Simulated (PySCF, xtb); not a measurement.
In(H)2(Cl)(HOMe) (CH₆ClInO), SMILES CO.[Cl][InH2] (of its parts, which are bonded in the computed structure), neutral, multiplicity 1.

GFN2-xTB run with xtb at its own geometry gives an orbital gap of 5.51 eV and a dipole moment of 5.26 D.

Geometry: PBE0-D3(BJ)/def2-SVP. The def2 effective core potentials stand for the cores of In; spin–orbit coupling is left out.

Problem. What does PBE/def2-TZVP (PySCF) give? (The exact figures need the calculation; the answer reports its results.)

Solution. gap 5.14 eV (levels -6.58 and -1.44 eV), dipole 3.62 D.
